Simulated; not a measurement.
Species: In3+. Configuration: [Ar] 3d10 4s1.75 4p6 4d10 5s0.25 (fractional occupations, a model configuration).

Calculated with a radial shooting solver on a logarithmic mesh with Libxc functionals: scalar-relativistic Kohn-Sham, PBE, spin-unpolarised, spherical densities, point nucleus.

Energy parts (eV):
part                       energy
total                 -159965.337
kinetic                166735.794
electron-nucleus      -385339.180
Hartree                 62954.526
exchange-correlation    -4316.477

Orbitals (lengths in bohr, moments of r in powers of bohr; <r^-3> diverges for s and p1/2; r(90%) holds 90 % of the orbital's charge):
| orbital | occ. | eigenvalue (eV) | <r^4> | r(90%) | <r^-3> | <1/r> |
|---|---|---|---|---|---|---|
| 1s | 2 | -27787.26 | 3.717e-06 | 0.0534 | - | 51.86 |
| 2s | 2 | -4187.896 | 0.0006513 | 0.199 | - | 11.82 |
| 2p | 6 | -3762.127 | 0.0004679 | 0.183 | 4374 | 11.38 |
| 3s | 2 | -820.7664 | 0.02949 | 0.513 | - | 4.182 |
| 3p | 6 | -681.3328 | 0.03131 | 0.522 | 800.8 | 3.982 |
| 3d | 10 | -464.8890 | 0.02896 | 0.512 | 110.0 | 3.754 |
| 4s | 1.75 | -151.2447 | 0.9796 | 1.23 | - | 1.636 |
| 4p | 6 | -109.5920 | 1.438 | 1.35 | 141.0 | 1.482 |
| 4d | 10 | -49.4226 | 4.239 | 1.77 | 12.96 | 1.168 |
| 5s | 0.25 | -33.6585 | 43.86 | 3.18 | - | 0.5841 |

The highest occupied level is 5s at -33.659 eV. The density falls to 0.001 e/bohr^3 at r = 3.11 bohr.

Run time: the run behind this took 0.18 s on one thread (processor not recorded).
